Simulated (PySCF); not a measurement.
## Ionisation energy of Po²⁺ by level of theory

Po²⁺ [Xe] 4f14 5d10 6s2 6p2 (3P) → Po³⁺ [Xe] 4f14 5d10 6s2 6p1 (2P), as a difference of total energies. Computed with PySCF 2.14 in x2c-TZVPPall, with scalar relativity by spin-free X2C-1e. Correlated levels: valence: [Xe] 4f14 5d10 frozen; valence and next inner shell: [Kr] 4d10 4f14 frozen. The calculations carry no spin-orbit coupling.

| method | ionisation energy (eV) |
| --- | --- |
| UHF | 25.652 |
| LDA | 26.433 |
| PBE | 26.179 |
| PBE0 | 26.246 |
| r2SCAN | 26.324 |
| wB97M-V | 26.106 |
| revPBE | 26.111 |
| r2SCANh | 26.346 |
| ROHF | 25.619 |
| MP2 (valence) | 25.919 |
| SCS-MP2 (valence) | 25.863 |
| MP2 (valence and next inner shell) | 26.145 |
| SCS-MP2 (valence and next inner shell) | 26.006 |

Q: How much does correlation contribute at MP2 (valence and next inner shell)?

A: 26.145 − (25.652) = 0.493 eV, measured against UHF.

Spin-orbit coupling is strong in these open shells (close to jj coupling). The scalar numbers leave it out and a first-order estimate fails, so it can dominate the gap to the real levels.

Errors of the correlated levels include the incompleteness of this basis and the frozen core.

For comparison: 27.3 ± 0.7 eV (semi-empirical (NIST evaluation); NIST Atomic Spectra Database, ionization energies).
